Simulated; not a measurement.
Polarisabilities and homonuclear dispersion coefficients (atomic units). All-electron calculation, scalar-relativistic Kohn-Sham, LDA (Slater exchange, Perdew-Wang correlation), spin-polarised, spherical densities, finite nucleus; open shells are filled with parallel spins first; Fermi nuclear charge, rms radius of each element as measured or else 0.836 A^(1/3) + 0.57 fm. Program: a radial shooting solver on a logarithmic mesh with Libxc functionals. Response by self-consistent Sternheimer equations with the Hartree and adiabatic LDA kernel, the relativistic mass of each level held fixed and spin-orbit coupling left out. "Uncoupled" leaves out the induced potential. Quadrupole and octupole values are given only where no p, d or f shell is open.

| species | configuration | alpha1 (bohr^3) | alpha1, uncoupled | alpha2 (bohr^5) | alpha3 (bohr^7) | C6 | C8 | recommended alpha1 |
|---|---|---|---|---|---|---|---|---|
| Mg | [Ne] 3s2 | 71.01 | 121.3 | 863.1 | 16580 | 618.3 | 43350 | 71.2 +/- 0.4 |
| Mg+ | [Ne] 3s1 | 30.35 | 35.29 | 163.2 | 1694 | 124.8 | 4313 | - |
| Mg2+ | [Ne] | 0.5135 | 0.5822 | 0.6063 | 1.284 | 0.6234 | 3.754 | - |
| Mg3+ | [He] 2s2 2p5 | 0.3623 | 0.4274 | - | - | 0.3364 | - | - |
| Mg4+ | [He] 2s2 2p4 | 0.2911 | 0.3613 | - | - | 0.2000 | - | - |
| Mg5+ | [He] 2s2 2p3 | 0.2698 | 0.3407 | - | - | 0.1336 | - | - |
| Mg6+ | [He] 2s2 2p2 | 0.2472 | 0.3533 | - | - | 0.09243 | - | - |

Recommended values: Schwerdtfeger and Nagle, table of static dipole polarisabilities (2023 update), measured or computed.

Timing: 7 timed runs behind this needed 0.2 to 3.1 s of wall time each (median 0.26 s), on one thread (processor not recorded).
